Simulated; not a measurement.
(LiMe)3 ring (C₃H₉Li₃). The state is a singlet with charge 0. Geometry PBE-D4/def2-SVP, basis def2-TZVP.

```xyz
15

Li    0.457   -0.191    1.446
C     2.017    0.958    0.744
Li    0.844    0.818   -0.955
C    -0.707    0.327   -2.212
Li   -1.299   -0.627   -0.469
C    -1.311   -1.280    1.472
H     2.597    0.312    1.455
H     2.787    1.151   -0.047
H     1.936    1.940    1.274
H    -0.595    1.387   -2.559
H    -1.790    0.138   -2.431
H    -0.181   -0.276   -2.993
H    -2.305   -0.831    1.722
H    -1.557   -2.298    1.071
H    -0.893   -1.528    2.481
```

```
run  HOMO (eV)  LUMO (eV)
  A      -7.44       0.07
  B      -5.24      -0.33
  C      -8.68       1.01
  D      -6.42       0.01
  E      -6.06      -0.57
  F      -6.27      -0.33
```

B3LYP takes the VWN-RPA correlation.

Problem. The runs used B3LYP, BHLYP, PBE0, r2SCAN, r2SCAN0, ωB97X-V. Estimate which is which.

Solution. A BHLYP (50 % exact exchange); B r2SCAN (0 % exact exchange); C ωB97X-V (range-separated); D r2SCAN0 (25 % exact exchange); E B3LYP (20 % exact exchange); F PBE0 (25 % exact exchange). Exact exchange lowers occupied and raises empty levels; among semilocal functionals meta-GGAs tend to open the gap a little, and such runs are hard to tell apart. The gap grows from 4.91 eV (r2SCAN) to 9.69 eV (ωB97X-V).

Cost: 6 timed runs behind this (inputs of 15 atoms) took 2 to 7 s of wall time each (median 3 s), on 4 threads of Arm Neoverse V1. Of these: wB97X-V/def2-TZVP single point, 7 s. Launch command: `dft run in.yaml --threads 4 --pin off --events-out ev --progress --plain --max-ram 3916MiB`. The hosts were shared, and the program was a development build.
